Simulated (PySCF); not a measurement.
PySCF input file for Al2(mu-Br)2(Cl)4 (Al₂Br₂Cl₄), SMILES [Cl][Al]([Cl])[Br].[Cl][Al]([Cl])[Br] (of the two monomers; the molecule is their bridged dimer), neutral, multiplicity 1, ωB97X/def2-SVP. Geometry optimised at PBE0-D3(BJ)/def2-SVP. The isomer is the one that the SMILES or the coordinates give; other isomers of the formula were not compared.

```python
import numpy as np
from pyscf import gto, scf, dft, lo
from pyscf.data import radii
from pyscf.prop.polarizability import rks as pol

mol = gto.M(
    atom='''
    Al    1.66131228   -0.00000000   -0.00084811
    Al   -1.66131227   -0.00000000   -0.00084811
    Br   -0.00000000    1.77292277    0.00428714
    Cl    2.68150329    0.00000003    1.81970053
    Cl    2.66984155   -0.00000003   -1.82787851
    Br   -0.00000000   -1.77292276    0.00428720
    Cl   -2.68150329    0.00000003    1.81970054
    Cl   -2.66984156   -0.00000003   -1.82787850
    ''',
    basis='def2-SVP',
    charge=0,
    spin=0,
    symmetry=True,
    max_memory=1600,
    verbose=4,
)
mf = dft.RKS(mol, xc='wb97x').density_fit(auxbasis='def2-universal-jkfit')
mf.grids.level = 3
mf.conv_tol = 1e-10
mf.max_cycle = 100
mf.kernel()
mf.analyze()

# [left out here: the lines that compute and print the populations, bond orders and multipoles]
```

Output:

```
PySCF version 2.14.0

[INPUT] verbose = 4
[INPUT] num. atoms = 8
[INPUT] num. electrons = 164
[INPUT] charge = 0
[INPUT] spin (= nelec alpha-beta = 2S) = 0
[INPUT] symmetry True subgroup None
[INPUT] Mole.unit = angstrom
[INPUT] Symbol           X                Y                Z      unit          X                Y                Z       unit  Magmom
[INPUT]  1 Al     1.661312280000   0.000000000000  -0.000848110000 AA    3.139425216577   0.000000000000  -0.001602695624 Bohr   0.0
[INPUT]  2 Al    -1.661312270000   0.000000000000  -0.000848110000 AA   -3.139425197679   0.000000000000  -0.001602695624 Bohr   0.0
[INPUT]  3 Br     0.000000000000   1.772922770000   0.004287140000 AA    0.000000000000   3.350338475305   0.008101520458 Bohr   0.0
[INPUT]  4 Cl     2.681503290000   0.000000030000   1.819700530000 AA    5.067306820220   0.000000056692   3.438735630426 Bohr   0.0
[INPUT]  5 Cl     2.669841550000  -0.000000030000  -1.827878510000 AA    5.045269325484  -0.000000056692  -3.454189772878 Bohr   0.0
[INPUT]  6 Br     0.000000000000  -1.772922760000   0.004287200000 AA    0.000000000000  -3.350338456408   0.008101633841 Bohr   0.0
[INPUT]  7 Cl    -2.681503290000   0.000000030000   1.819700540000 AA   -5.067306820220   0.000000056692   3.438735649323 Bohr   0.0
[INPUT]  8 Cl    -2.669841560000  -0.000000030000  -1.827878500000 AA   -5.045269344382  -0.000000056692  -3.454189753981 Bohr   0.0

nuclear repulsion = 1800.25656419462
point group symmetry = C2v
symmetry origin: [-4.60908710e-10  4.03295218e-09  6.91363281e-10]
symmetry axis x: [ 1.00000000e+00  1.53218119e-17 -1.80232454e-09]
symmetry axis y: [-1.49978191e-17  1.00000000e+00  1.79763611e-10]
symmetry axis z: [ 1.80232454e-09 -1.79763908e-10  1.00000000e+00]
num. orbitals of irrep A1 = 61
num. orbitals of irrep A2 = 25
num. orbitals of irrep B1 = 49
num. orbitals of irrep B2 = 37
number of shells = 72
number of NR pGTOs = 364
number of NR cGTOs = 172
basis = def2-SVP
ecp = {}


******** <class 'pyscf.df.df_jk.DFSymAdaptedRKS'> ********
method = DFSymAdaptedRKS
initial guess = minao
damping factor = 0
level_shift factor = 0
DIIS = <class 'pyscf.scf.diis.CDIIS'>
diis_start_cycle = 1
diis_space = 8
diis_damp = 0
SCF conv_tol = 1e-10
SCF conv_tol_grad = None
SCF max_cycles = 100
direct_scf = False
XC library pyscf.dft.libxc version 7.1.2
    S. Lehtola, C. Steigemann, M. J. T. Oliveira, and M. A. L. Marques,  SoftwareX 7, 1–5 (2018)
XC functionals = wb97x
    J.-D. Chai and M. Head-Gordon,  J. Chem. Phys. 128, 084106 (2008)
radial grids:
    Treutler-Ahlrichs [JCP 102, 346 (1995); DOI:10.1063/1.469408] (M4) radial grids

becke partition: Becke, JCP 88, 2547 (1988); DOI:10.1063/1.454033
pruning grids: <function nwchem_prune>
grids dens level: 3
symmetrized grids: True
atomic radii adjust function: <function treutler_atomic_radii_adjust>
small_rho_cutoff = 0
Freeze 0 electrons in irreps []
    164 free electrons in irreps A1 A2 B1 B2
Set gradient conv threshold to 1e-05
Initial guess from minao.
tot grids = 154728
******** <class 'pyscf.df.df.DF'> ********
auxbasis = def2-universal-jkfit
Create RSH-DF object <pyscf.df.df.DF object> for omega=0.3
******** <class 'pyscf.df.df.DF'> ********
auxbasis = auxmol.basis = def2-universal-jkfit
init E= -7471.71146338543
HOMO (B2) = -0.402196002010053  LUMO (A1) = -0.036640859566424  gap/eV = 9.94726
cycle= 1 E= -7473.00047338965  delta_E= -1.29  |g|= 0.617  |ddm|= 3.23
HOMO (A1) = -0.415581444083073  LUMO (B1) = -0.0322054898736659  gap/eV = 10.43219
cycle= 2 E= -7473.06542171168  delta_E= -0.0649  |g|= 0.47  |ddm|= 1.48
HOMO (A1) = -0.425988269367433  LUMO (B1) = 0.03844155870605  gap/eV = 12.63778
cycle= 3 E= -7473.12646822379  delta_E= -0.061  |g|= 0.0276  |ddm|= 0.612
HOMO (A1) = -0.427334984692786  LUMO (B1) = 0.041150227798413  gap/eV = 12.74813
cycle= 4 E= -7473.12693151615  delta_E= -0.000463  |g|= 0.00907  |ddm|= 0.0739
HOMO (A1) = -0.42641095389614  LUMO (B1) = 0.0421528536274094  gap/eV = 12.75027
cycle= 5 E= -7473.12695714043  delta_E= -2.56e-05  |g|= 0.00289  |ddm|= 0.0162
HOMO (A1) = -0.426520741246969  LUMO (B1) = 0.0418619349855449  gap/eV = 12.74534
cycle= 6 E= -7473.12695944657  delta_E= -2.31e-06  |g|= 0.00061  |ddm|= 0.0045
HOMO (A1) = -0.426580769785156  LUMO (B1) = 0.0417788473272229  gap/eV = 12.74471
cycle= 7 E= -7473.12695951877  delta_E= -7.22e-08  |g|= 0.000147  |ddm|= 0.000771
HOMO (A1) = -0.42656926372265  LUMO (B1) = 0.0417838189926969  gap/eV = 12.74454
cycle= 8 E= -7473.12695952608  delta_E= -7.31e-09  |g|= 2.43e-05  |ddm|= 0.00028
HOMO (A1) = -0.426569434790289  LUMO (B1) = 0.0417869435931175  gap/eV = 12.74463
cycle= 9 E= -7473.12695952658  delta_E= -4.98e-10  |g|= 7.17e-06  |ddm|= 8.1e-05
HOMO (A1) = -0.426569493600204  LUMO (B1) = 0.0417865027629207  gap/eV = 12.74462
cycle= 10 E= -7473.12695952661  delta_E= -3.64e-11  |g|= 1.42e-06  |ddm|= 2.45e-05
HOMO (A1) = -0.426569481512025  LUMO (B1) = 0.041786595957368  gap/eV = 12.74462
[...]
MO #164 (A2 #24), energy= 3.50264306303423 occ= 0
MO #165 (B2 #36), energy= 3.50601216263466 occ= 0
MO #166 (A1 #59), energy= 3.54650516398709 occ= 0
MO #167 (A1 #60), energy= 3.55674117516348 occ= 0
MO #168 (B1 #48), energy= 3.57621858910651 occ= 0
MO #169 (B2 #37), energy= 3.59786856536047 occ= 0
MO #170 (A1 #61), energy= 3.61854375843113 occ= 0
MO #171 (B1 #49), energy= 3.69705765915924 occ= 0
MO #172 (A2 #25), energy= 3.7363156770159 occ= 0
 ** Mulliken pop on meta-lowdin orthogonal AOs  **
 ** Mulliken pop  **
pop of  0 Al 1s           1.99999
pop of  0 Al 2s           1.99969
pop of  0 Al 3s           0.74032
pop of  0 Al 4s           0.01202
pop of  0 Al 2px          1.99983
pop of  0 Al 2py          1.99985
pop of  0 Al 2pz          1.99984
pop of  0 Al 3px          0.46899
pop of  0 Al 3py          0.44487
pop of  0 Al 3pz          0.52254
pop of  0 Al 4px          0.01138
pop of  0 Al 4py          0.00983
pop of  0 Al 4pz          0.01881
pop of  0 Al 3dxy         0.01323
pop of  0 Al 3dyz         0.01141
pop of  0 Al 3dz^2        0.01567
pop of  0 Al 3dxz         0.01176
pop of  0 Al 3dx2-y2      0.00496
pop of  1 Al 1s           1.99999
pop of  1 Al 2s           1.99969
pop of  1 Al 3s           0.74032
pop of  1 Al 4s           0.01202
pop of  1 Al 2px          1.99983
pop of  1 Al 2py          1.99985
pop of  1 Al 2pz          1.99984
pop of  1 Al 3px          0.46899
pop of  1 Al 3py          0.44487
pop of  1 Al 3pz          0.52254
pop of  1 Al 4px          0.01138
pop of  1 Al 4py          0.00983
pop of  1 Al 4pz          0.01881
pop of  1 Al 3dxy         0.01323
pop of  1 Al 3dyz         0.01141
pop of  1 Al 3dz^2        0.01567
pop of  1 Al 3dxz         0.01176
pop of  1 Al 3dx2-y2      0.00496
pop of  2 Br 1s           2.00000
pop of  2 Br 2s           1.99991
pop of  2 Br 3s           1.99920
pop of  2 Br 4s           1.84394
pop of  2 Br 5s           0.00166
pop of  2 Br 2px          1.99999
pop of  2 Br 2py          1.99999
pop of  2 Br 2pz          1.99999
pop of  2 Br 3px          1.99980
pop of  2 Br 3py          1.99981
pop of  2 Br 3pz          1.99985
pop of  2 Br 4px          1.63163
pop of  2 Br 4py          1.72137
pop of  2 Br 4pz          1.92158
pop of  2 Br 5px          0.00182
pop of  2 Br 5py          0.00047
pop of  2 Br 5pz          0.00074
pop of  2 Br 3dxy         1.99990
pop of  2 Br 3dyz         1.99992
pop of  2 Br 3dz^2        1.99992
pop of  2 Br 3dxz         1.99992
pop of  2 Br 3dx2-y2      1.99991
pop of  2 Br 4dxy         0.00899
pop of  2 Br 4dyz         0.00297
pop of  2 Br 4dz^2        0.00404
pop of  2 Br 4dxz         0.00071
pop of  2 Br 4dx2-y2      0.00315
pop of  2 Br 5dxy         0.00005
pop of  2 Br 5dyz         0.00001
pop of  2 Br 5dz^2        0.00001
pop of  2 Br 5dxz         0.00002
pop of  2 Br 5dx2-y2      0.00001
pop of  3 Cl 1s           2.00000
pop of  3 Cl 2s           1.99985
pop of  3 Cl 3s           1.81464
pop of  3 Cl 4s           0.00192
pop of  3 Cl 2px          1.99993
pop of  3 Cl 2py          1.99994
pop of  3 Cl 2pz          1.99993
pop of  3 Cl 3px          1.84084
pop of  3 Cl 3py          1.89676
pop of  3 Cl 3pz          1.71946
pop of  3 Cl 4px          0.00063
pop of  3 Cl 4py          0.00041
pop of  3 Cl 4pz          0.00051
pop of  3 Cl 3dxy         0.00060
pop of  3 Cl 3dyz         0.00169
pop of  3 Cl 3dz^2        0.00432
pop of  3 Cl 3dxz         0.00468
pop of  3 Cl 3dx2-y2      0.00076
pop of  4 Cl 1s           2.00000
pop of  4 Cl 2s           1.99985
pop of  4 Cl 3s           1.81466
pop of  4 Cl 4s           0.00192
pop of  4 Cl 2px          1.99993
pop of  4 Cl 2py          1.99994
pop of  4 Cl 2pz          1.99993
pop of  4 Cl 3px          1.84211
pop of  4 Cl 3py          1.89677
pop of  4 Cl 3pz          1.71816
pop of  4 Cl 4px          0.00063
pop of  4 Cl 4py          0.00041
pop of  4 Cl 4pz          0.00051
pop of  4 Cl 3dxy         0.00059
pop of  4 Cl 3dyz         0.00170
pop of  4 Cl 3dz^2        0.00439
pop of  4 Cl 3dxz         0.00464
pop of  4 Cl 3dx2-y2      0.00074
pop of  5 Br 1s           2.00000
pop of  5 Br 2s           1.99991
pop of  5 Br 3s           1.99920
pop of  5 Br 4s           1.84394
pop of  5 Br 5s           0.00166
pop of  5 Br 2px          1.99999
pop of  5 Br 2py          1.99999
pop of  5 Br 2pz          1.99999
pop of  5 Br 3px          1.99980
pop of  5 Br 3py          1.99981
pop of  5 Br 3pz          1.99985
pop of  5 Br 4px          1.63163
pop of  5 Br 4py          1.72137
pop of  5 Br 4pz          1.92158
pop of  5 Br 5px          0.00182
pop of  5 Br 5py          0.00047
pop of  5 Br 5pz          0.00074
pop of  5 Br 3dxy         1.99990
pop of  5 Br 3dyz         1.99992
pop of  5 Br 3dz^2        1.99992
pop of  5 Br 3dxz         1.99992
pop of  5 Br 3dx2-y2      1.99991
pop of  5 Br 4dxy         0.00899
pop of  5 Br 4dyz         0.00297
pop of  5 Br 4dz^2        0.00404
pop of  5 Br 4dxz         0.00071
pop of  5 Br 4dx2-y2      0.00315
pop of  5 Br 5dxy         0.00005
pop of  5 Br 5dyz         0.00001
pop of  5 Br 5dz^2        0.00001
pop of  5 Br 5dxz         0.00002
pop of  5 Br 5dx2-y2      0.00001
pop of  6 Cl 1s           2.00000
pop of  6 Cl 2s           1.99985
pop of  6 Cl 3s           1.81464
pop of  6 Cl 4s           0.00192
pop of  6 Cl 2px          1.99993
pop of  6 Cl 2py          1.99994
pop of  6 Cl 2pz          1.99993
pop of  6 Cl 3px          1.84084
pop of  6 Cl 3py          1.89676
pop of  6 Cl 3pz          1.71946
pop of  6 Cl 4px          0.00063
pop of  6 Cl 4py          0.00041
pop of  6 Cl 4pz          0.00051
pop of  6 Cl 3dxy         0.00060
pop of  6 Cl 3dyz         0.00169
pop of  6 Cl 3dz^2        0.00432
pop of  6 Cl 3dxz         0.00468
pop of  6 Cl 3dx2-y2      0.00076
pop of  7 Cl 1s           2.00000
pop of  7 Cl 2s           1.99985
pop of  7 Cl 3s           1.81466
pop of  7 Cl 4s           0.00192
pop of  7 Cl 2px          1.99993
pop of  7 Cl 2py          1.99994
pop of  7 Cl 2pz          1.99993
pop of  7 Cl 3px          1.84211
pop of  7 Cl 3py          1.89677
pop of  7 Cl 3pz          1.71816
pop of  7 Cl 4px          0.00063
pop of  7 Cl 4py          0.00041
pop of  7 Cl 4pz          0.00051
pop of  7 Cl 3dxy         0.00059
pop of  7 Cl 3dyz         0.00170
pop of  7 Cl 3dz^2        0.00439
pop of  7 Cl 3dxz         0.00464
pop of  7 Cl 3dx2-y2      0.00074
 [note: PySCF takes these on meta-Lowdin orbitals]
 ** Mulliken atomic charges  **
charge of    0Al =      0.71500
charge of    1Al =      0.71500
charge of    2Br =     -0.14127
charge of    3Cl =     -0.28685
charge of    4Cl =     -0.28687
charge of    5Br =     -0.14127
charge of    6Cl =     -0.28685
charge of    7Cl =     -0.28687
Dipole moment(X, Y, Z, Debye): -0.00000,  0.00000,  0.01141
Mulliken charges [ 0.7448  0.7448 -0.2655 -0.2396 -0.2397 -0.2655 -0.2396 -0.2397] spin [0. 0. 0. 0. 0. 0. 0. 0.]
lowdin charges [-0.048  -0.048   0.1178 -0.0349 -0.0349  0.1178 -0.0349 -0.0349] spin [0. 0. 0. 0. 0. 0. 0. 0.]
meta_lowdin charges [ 0.715   0.715  -0.1413 -0.2869 -0.2869 -0.1413 -0.2869 -0.2869] spin [0. 0. 0. 0. 0. 0. 0. 0.]
IAO charges [ 0.8178  0.8178 -0.1399 -0.339  -0.339  -0.1399 -0.339  -0.339 ] spin [0. 0. 0. 0. 0. 0. 0. 0.]
bond order Al1-Br3: Mayer 0.576, Wiberg (Lowdin) 0.841
bond order Al2-Br3: Mayer 0.576, Wiberg (Lowdin) 0.841
bond order Al1-Cl4: Mayer 1.186, Wiberg (Lowdin) 1.438
bond order Al1-Cl5: Mayer 1.186, Wiberg (Lowdin) 1.438
bond order Al1-Br6: Mayer 0.576, Wiberg (Lowdin) 0.841
bond order Al2-Br6: Mayer 0.576, Wiberg (Lowdin) 0.841
bond order Al2-Cl7: Mayer 1.186, Wiberg (Lowdin) 1.438
bond order Al2-Cl8: Mayer 1.186, Wiberg (Lowdin) 1.438
dipole / D [-0.      0.      0.0114] traceless quadrupole (Buckingham) / D A [[-9.0185 -0.     -0.    ]
 [-0.     15.298  -0.    ]
 [-0.     -0.     -6.2795]]
ESP charges [ 0.4283  0.4283 -0.0208 -0.2037 -0.2039 -0.0208 -0.2037 -0.2039]
Isotropic polarizability 100.374476697
Polarizability anisotropy 21.9765863739
```

The run converged.

Cost: roughly 100 core-seconds.
